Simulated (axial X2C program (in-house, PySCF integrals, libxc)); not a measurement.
Spin–orbit effects down a group: molecules with P, PBE0

Computed with an axial X2C code built on PySCF integrals, spin-free (one-electron X2C) or two-component (2c: spin–orbit coupling with atomic mean-field Coulomb and Gaunt terms, which also bring small scalar terms), in Dyall basis sets with cores contracted in-house; open shells are unrestricted.

Basis sets: Cs dyall-cv3z, Fr dyall-cv3z, H dyall-v3z, K dyall-cv3z, Li dyall-cv3z, Na dyall-cv3z, P dyall-v3z, Rb dyall-cv3z.

```json
{"molecule": "PH", "spin-free state": "M_S = 1, Λ = 0", "Re (Å)": "1.431", "ωe (cm⁻¹)": "2364.2", "De (eV)": "3.17", "2c state": "Ω = 1", "Re 2c (Å)": "1.431", "ωe 2c (cm⁻¹)": "2363.6", "De 2c (eV)": "3.17"}
{"molecule": "LiP", "spin-free state": "M_S = 1, Λ = 0", "Re (Å)": "2.324", "ωe (cm⁻¹)": "492.3", "De (eV)": "1.77", "2c state": "Ω = 1", "Re 2c (Å)": "2.324", "ωe 2c (cm⁻¹)": "492.2", "De 2c (eV)": "1.77"}
{"molecule": "NaP", "spin-free state": "M_S = 1, Λ = 0", "Re (Å)": "2.652", "ωe (cm⁻¹)": "282.2", "De (eV)": "1.34", "2c state": "Ω = 1", "Re 2c (Å)": "2.653", "ωe 2c (cm⁻¹)": "282.1", "De 2c (eV)": "1.34"}
{"molecule": "KP", "spin-free state": "M_S = 1, Λ = 0", "Re (Å)": "3.016", "ωe (cm⁻¹)": "214.4", "De (eV)": "1.34", "2c state": "Ω = 1", "Re 2c (Å)": "3.016", "ωe 2c (cm⁻¹)": "214.4", "De 2c (eV)": "1.34"}
{"molecule": "RbP", "spin-free state": "M_S = 1, Λ = 0", "Re (Å)": "3.145", "ωe (cm⁻¹)": "180.2", "De (eV)": "1.32", "2c state": "Ω = 1", "Re 2c (Å)": "3.145", "ωe 2c (cm⁻¹)": "180.2", "De 2c (eV)": "1.32"}
{"molecule": "CsP", "spin-free state": "M_S = 1, Λ = 0", "Re (Å)": "3.270", "ωe (cm⁻¹)": "167.3", "De (eV)": "1.42", "2c state": "Ω = 1", "Re 2c (Å)": "3.269", "ωe 2c (cm⁻¹)": "167.5", "De 2c (eV)": "1.43"}
{"molecule": "FrP", "spin-free state": "M_S = 1, Λ = 0", "Re (Å)": "3.334", "ωe (cm⁻¹)": "159.2", "De (eV)": "1.29", "2c state": "Ω = 1", "Re 2c (Å)": "3.325", "ωe 2c (cm⁻¹)": "160.2", "De 2c (eV)": "1.29"}
```

Q: Work out the shifts from the spin-free to the two-component result.

A: 

| molecule | 2c state | ΔRe (Å) | Δωe (cm⁻¹) | ΔDe (eV) |
| --- | --- | --- | --- | --- |
| PH | Ω = 1 | 0.000 | -0.6 | 0.00 |
| LiP | Ω = 1 | 0.000 | -0.1 | 0.00 |
| NaP | Ω = 1 | 0.001 | -0.1 | 0.00 |
| KP | Ω = 1 | 0.000 | 0.0 | 0.00 |
| RbP | Ω = 1 | 0.000 | 0.0 | 0.00 |
| CsP | Ω = 1 | -0.001 | 0.2 | 0.01 |
| FrP | Ω = 1 | -0.009 | 1.0 | 0.00 |

Shifts of one unit in the last digit are rounding.

Each entry is the lowest single determinant of a limited PBE0 search at one distance. De goes to single-determinant-based atoms at the same level (for ions the charge split of lowest energy) and is withheld (n/a) where an atom does not fit its ground term or J level. Main or longest-lived isotopes. One determinant is a doubtful description, or other states lie close, for PH, LiP, NaP, KP, RbP, CsP, FrP; these need not be ground states, and all values refer to the states named. Some open-shell Ω = 0 determinants are out of reach, so the Ω given for PH, LiP, NaP, KP, RbP, CsP, FrP need not be the lowest component. With several unpaired electrons the Ω given is that of one determinant, not necessarily of the lowest component.

Time and hardware: 14 timed runs behind this (inputs of 2 atoms) took 1.3 to 8.3 s of wall time each (median 3.4 s), on 1 to 2 threads of various AMD EPYC, Arm Neoverse and Intel Xeon processors. The hosts were shared, so the times are rough.
